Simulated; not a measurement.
B3LYP has the VWN-RPA correlation part, as in Gaussian. 

Species: Si29H34S (one Si=S double bond) (charge 0, multiplicity 1).

Q: What is the computed HOMO–LUMO gap, LUMO and vertical electron affinity (Delta-SCF) (B3LYP-D3(BJ)/def2-SVP // PBE-D3(BJ)/def2-SVP)?

A: 
The HOMO–LUMO gap is 3.24 eV and the LUMO is -2.60 eV. The vertical electron affinity (Delta-SCF) comes out as 1.49 eV.
